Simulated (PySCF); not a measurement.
Ground-state electric properties of a mixed set of molecules.

All values: PBE0/def2-SVPD (PySCF) at PBE0-D3(BJ)/def2-SVP geometries, gas phase, one conformer each. Core orbitals are frozen in the response; Δα² is half the sum of the squared differences of the principal polarisabilities. The calculation is non-relativistic, for gallium and germanium too.

(1) Rank by mean static polarisability, lowest first.
A. `C(B(N)C#CC)C`
B. `ClB(Cl)[C@@H]1BCCCC1`
C. `[H][Ga]([H])([H])<-[OH2]`
D. `[CH3][Ge@H]([O][SiH2]C)[Cl]`
E. `c1cccc(n1)C(=C)C`

(2) Rank by HOMO energy, lowest first.
A. `CC#CB(N)CC`
B. `C=Cc1ccccc1C`
C. `C[SiH2][O][Ge@@H]([CH3])[Cl]`
D. `C=C(C)c1ccccn1`
E. `[H][Ga]([H])([H])<-[OH2]`
F. `ClB(Cl)[C@@H]1BCCCC1`

(3) Rank by polarisability anisotropy Δα, highest first.
A. `[Cl:1][B:2]([Cl:3])[C@@H:4]1[BH:5][CH2:6][CH2:7][CH2:8][CH2:9]1` with Cl1–B2–C4–B5 110°, B2–C4–B5–C6 -115°, C4–B5–C6–C7 -16°, B5–C6–C7–C8 38°, C6–C7–C8–C9 -60°
B. `[CH3:1][SiH2:2][O:3][Ge@@H:4]([CH3:5])[Cl:6]` with C1–Si2–O3–Ge4 -80°, Si2–O3–Ge4–C5 -84°
C. `[CH3:1][C:2]#[C:3][B:4]([NH2:5])[CH2:6][CH3:7]` with C3–B4–C6–C7 54°
D. Ga(H2O)H3 (`[H][Ga]([H])([H])<-[OH2]`)
E. `[CH2:1]=[CH:2][c:3]1[cH:4][cH:5][cH:6][cH:7][c:8]1[CH3:9]` with C1–C2–C3–C4 25° (2-methylstyrene)

Answers

(1) C (6.41 Å³), A (12.73 Å³), D (14.28 Å³), E (15.31 Å³), B (16.22 Å³).

(2) C (-8.30 eV), F (-8.14 eV), E (-7.69 eV), A (-7.21 eV), D (-6.77 eV), B (-6.55 eV).

(3) E (10.54 Å³), C (6.53 Å³), A (4.32 Å³), B (2.51 Å³), D (0.59 Å³).

All values together:

```json
{"SMILES": "C[SiH2][O][Ge@@H]([CH3])[Cl]", "formula": "C2H9ClGeOSi", "μ (D)": "1.56", "HOMO (eV)": "-8.30", "LUMO (eV)": "0.05", "α (Å³)": "14.28", "Δα (Å³)": "2.51", "electrons": "92", "α per electron (Å³)": "0.155", "ΔSCF removal energy (eV)": "10.01"}
{"SMILES": "CC#CB(N)CC", "formula": "C5H10BN", "μ (D)": "1.18", "HOMO (eV)": "-7.21", "LUMO (eV)": "-0.20", "α (Å³)": "12.73", "Δα (Å³)": "6.53", "electrons": "52", "α per electron (Å³)": "0.245", "ΔSCF removal energy (eV)": "–"}
{"SMILES": "ClB(Cl)[C@@H]1BCCCC1", "formula": "C5H10B2Cl2", "μ (D)": "2.05", "HOMO (eV)": "-8.14", "LUMO (eV)": "-1.67", "α (Å³)": "16.22", "Δα (Å³)": "4.32", "electrons": "84", "α per electron (Å³)": "0.193", "ΔSCF removal energy (eV)": "9.84"}
{"SMILES": "[H][Ga]([H])([H])<-[OH2]", "formula": "GaH5O", "μ (D)": "3.97", "HOMO (eV)": "-7.69", "LUMO (eV)": "-0.87", "α (Å³)": "6.41", "Δα (Å³)": "0.59", "electrons": "44", "α per electron (Å³)": "0.146", "ΔSCF removal energy (eV)": "–"}
{"SMILES": "C=C(C)c1ccccn1", "formula": "C8H9N", "μ (D)": "1.71", "HOMO (eV)": "-6.77", "LUMO (eV)": "-1.30", "α (Å³)": "15.31", "Δα (Å³)": "10.63", "electrons": "64", "α per electron (Å³)": "0.239", "ΔSCF removal energy (eV)": "8.45"}
{"SMILES": "C=Cc1ccccc1C", "formula": "C9H10", "μ (D)": "0.40", "HOMO (eV)": "-6.55", "LUMO (eV)": "-1.06", "α (Å³)": "16.21", "Δα (Å³)": "10.54", "electrons": "64", "α per electron (Å³)": "0.253", "ΔSCF removal energy (eV)": "8.21"}
```

Conformers: `[CH3:1][SiH2:2][O:3][Ge@@H:4]([CH3:5])[Cl:6]` with C1–Si2–O3–Ge4 -80°, Si2–O3–Ge4–C5 -84°; `[CH3:1][C:2]#[C:3][B:4]([NH2:5])[CH2:6][CH3:7]` with C3–B4–C6–C7 54°; `[Cl:1][B:2]([Cl:3])[C@@H:4]1[BH:5][CH2:6][CH2:7][CH2:8][CH2:9]1` with Cl1–B2–C4–B5 110°, B2–C4–B5–C6 -115°, C4–B5–C6–C7 -16°, B5–C6–C7–C8 38°, C6–C7–C8–C9 -60°; `[CH2:1]=[C:2]([CH3:3])[c:4]1[cH:5][cH:6][cH:7][cH:8][n:9]1` with C1–C2–C4–C5 5°; `[CH2:1]=[CH:2][c:3]1[cH:4][cH:5][cH:6][cH:7][c:8]1[CH3:9]` with C1–C2–C3–C4 25°.

A dash marks a removal energy that wasn't run or isn't settled.

Task: How closely does the mean polarisability follow the number of electrons in this set?

Result: The correlation coefficient is 0.66; α per electron runs from 0.146 to 0.253 Å³.

Timing: 6 timed runs behind this (TDDFT PBE0/def2-SVPD; inputs of 7 to 19 atoms) took 5.9 s to 16 min of wall time each (median 3.8 min), on one thread of Arm Neoverse N1 (where recorded). Some hosts were shared with other jobs, which can slow a run.
